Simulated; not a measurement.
Reaction (substitution at a C–Ge bond): `C=[CH][Ge]([F])([F])[F]` + `[SiH3]CS` → `C=CSC[SiH3]` + `[F][GeH]([F])[F]`

Calculated with an electronic-structure code (gas phase, PBE0-D4/def2-TZVP geometries, no zero-point term in ΔE). CBS: MP2 limit from def2 TZ/QZ plus the TZ coupled-cluster correction, frozen cores. Functionals use def2-TZVPP. B3LYP here is the variant with VWN-RPA as its local correlation; programs differ in this. For Ge outer-core shells are correlated without core-valence functions, which leaves a few kJ/mol of doubt a bond. Scalar relativity is left out up to krypton. Each species was taken in one conformer, which may not be the lowest.

(1) Is it downhill or uphill in electronic energy at CCSD(T)/CBS, and by how much? (Best estimate.)

(2) What do these levels give: B3LYP-D4, ωB97X-V, ωB97M-V, B2PLYP, PBE, r2SCAN, PBE0, B3LYP, MP2/def2-TZVPP, CCSD/def2-TZVPP, MP2/def2-QZVPP, MP2/CBS(def2)? (An estimate is asked.)

Largest T1 diagnostic among the species: 0.013.

## Answers

(1) Computed: Uphill: ΔE = +38.5 kJ/mol.

(2) The program gave: B3LYP-D4 30.8, ωB97X-V 35.6, ωB97M-V 36.4, B2PLYP 34.7, PBE 26.3, r2SCAN 29.0, PBE0 31.6, B3LYP 34.1, MP2/def2-TZVPP 33.8, CCSD/def2-TZVPP 43.0, MP2/def2-QZVPP 32.6, MP2/CBS(def2) 32.5 kJ/mol.

The D4 term adds −3.3 kJ/mol with B3LYP and −2.0 kJ/mol with PBE0; it sums over pairs of atoms, weighted by their polarisabilities, and B3LYP, whose exchange is more repulsive, gets the larger term. From PBE to PBE0 (25 % exact exchange), in def2-TZVPP and without D4, ΔE moves by +5.3 kJ/mol. In def2-TZVPP, CCSD(T) changes the Hartree–Fock value by −7.2 kJ/mol (the triples alone add −3.1 kJ/mol) and MP2 changes it by −13.3 kJ/mol.

Wall times of runs on species here (5 to 13 atoms): PBE0-D4/def2-TZVPP single point (4 runs), 1.6 to 3.3 s each; wB97X-V/def2-TZVPP single point (4 runs), 3 to 9.5 s each; MP2/def2-QZVPP single point (4 runs), 10 to 22 s each; PBE0-D4/def2-TZVP vibrational analysis (3 runs), 39 s to 2.1 min each. They ran on 2 to 4 threads of various AMD EPYC, Arm Neoverse and Intel Xeon processors (where recorded). Some hosts were shared, so the times are rough. The program was a development build.
